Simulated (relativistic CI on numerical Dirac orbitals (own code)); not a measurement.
Method of calculation: Dirac-Coulomb-Breit CI, KLI orbitals optimised for each configuration, QED by a radiative potential, unscaled Slater integrals (own radial code, finite nucleus).

The strongest absorption lines from the ground level of an ion, among the configurations computed and to levels below about 4920 eV (vacuum wavelength in nm, gf): 0.25195 (0.32), 0.25234 (1.3), 0.25264 (1.1), 0.27235 (0.95), 0.27244 (0.72), 0.27288 (0.48), 1.1749 (1.9), 1.2263 (1.3).

**Question.** Which ion is it?
A. Mc XCI
B. Hs LXXXII
C. Hs LXXXIV
D. Md LXXVII

**Answer.** C. Hs LXXXIV has 25 electrons and the ground level 3s2 3p6 3d7 4F_9/2; the strongest line goes to 3s2 3p5 3d8 2F°_7/2. The pattern of lines fixes the number of electrons, and along that sequence the line energies rise steadily with the charge (about as its square where n changes within one kind of shell, about linearly where n is kept but much faster in heavy ions where fine structure, which grows about as Z⁴, sets the gap, and irregularly where shells cross), which fixes Z. Configurations outside the model, such as inner-shell arrays, can give stronger lines. At this charge energies of transitions that change n are usually good to better than 1 %, and those within a shell (Δn = 0) to a few per cent.

LS names give the leading component of a level, which can be under half, so a name can repeat, a term be missing and a line seem to break the LS rules.

Cost: the run behind this took 1.8 s of wall time on one thread (processor not recorded).
